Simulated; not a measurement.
Question: Species: Cf3+. Configuration: [Xe] 4f14 5d10 5f11 6p6 (not the ground configuration). All-electron calculation, scalar-relativistic Kohn-Sham, r2SCAN, spin-polarised, spherical densities, finite nucleus; open shells are filled with parallel spins first (spin-orbit coupling, left out, can overturn this in heavy ions); meta-GGA in the generalised Kohn-Sham scheme; Fermi nuclear charge, rms radius 5.84 fm (estimated from 0.836 A^(1/3) + 0.57 fm). Program: a radial shooting solver on a logarithmic mesh with Libxc functionals. Some entries of the table are withheld. Estimate them.

| orbital | occ. | eigenvalue (eV) | <r^2> (bohr^2) | <r> (bohr) |
|---|---|---|---|---|
| 1s down | 1 | -135661.4 | 0.0002180 | 0.01240 |
| 1s up | 1 | -135661.4 | 0.0002180 | 0.01240 |
| 2s down | 1 | -26061.25 | 0.003226 | 0.05198 |
| 2s up | 1 | -26061.24 | 0.003226 | 0.05198 |
| 2p up | 3 | -21144.01 | 0.002992 | 0.04935 |
| 2p down | 3 | -21144.00 | 0.002992 | 0.04935 |
| 3s up | 1 | -6747.471 | 0.02067 | 0.1342 |
| 3s down | 1 | -6746.904 | 0.02067 | 0.1342 |
| 3p up | 3 | -5398.332 | 0.02277 | 0.1400 |
| 3p down | 3 | -5397.730 | 0.02277 | 0.1400 |
| 3d up | 5 | -4335.747 | 0.01910 | 0.1279 |
| 3d down | 5 | -4335.289 | 0.01910 | 0.1279 |
| 4s up | 1 | -1809.525 | 0.09406 | 0.2888 |
| 4s down | 1 | -1809.270 | 0.09408 | 0.2888 |
| 4p up | 3 | -1368.641 | 0.1116 | 0.3136 |
| 4p down | 3 | -1368.489 | 0.1116 | 0.3136 |
| 4d up | 5 | -961.9133 | 0.1210 | 0.3244 |
| 4d down | 5 | -961.7157 | 0.1210 | 0.3245 |
| 4f up | 7 | -546.0815 | 0.1160 | 0.3157 |
| 4f down | 7 | -545.6270 | 0.1159 | 0.3157 |
| 5s up | 1 | -434.4957 | 0.3919 | 0.5923 |
| 5s down | 1 | -432.9880 | 0.3905 | 0.5912 |
| 5p up | 3 | -295.4627 | (1) | 0.6694 |
| 5p down | 3 | -293.3521 | (2) | 0.6680 |
| 5d up | 5 | -157.9376 | 0.6821 | 0.7752 |
| 5d down | 5 | -155.3802 | 0.6802 | 0.7738 |
| 6p up | 3 | -52.6213 | 2.850 | 1.595 |
| 6p down | 3 | -51.2148 | 2.919 | 1.614 |
| 5f up | 7 | -32.8339 | 1.552 | 1.133 |
| 5f down | 4 | -30.4289 | 1.620 | 1.154 |

Answer: 
(1) 5p up <r^2> (bohr^2): 0.5025
(2) 5p down <r^2> (bohr^2): 0.5005

Timing: the run behind this took 0.3 s of wall time on one thread (processor not recorded).
